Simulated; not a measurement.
Input:

Input:
```yaml
crystal:
  periodic: [false, false, false]
  atoms:
    - {symbol: B, position_ang: [-0.33798655, 0.09072788, -0.26029403]}
    - {symbol: F, position_ang: [0.16984528, 1.06678607, 0.49152463]}
    - {symbol: H, position_ang: [-1.29656343, 0.31832136, -0.94508974]}
    - {symbol: N, position_ang: [0.12028459, -1.22942007, -0.18464519]}
    - {symbol: H, position_ang: [0.61589645, -1.76709498, -0.88464550]}
basis:
  gaussian:
    orbitals: def2-TZVPD
hamiltonian:
  xc: {name: CAM-B3LYP}
magnetization: {spin_polarized: true, initial_magnetization: 1}
output: {forces: true}
```

What final total energy does it print?

-180.67226 Eh (CAM-B3LYP/def2-TZVPD). The basis has 132 functions.

It need not be the lowest isomer of its formula.
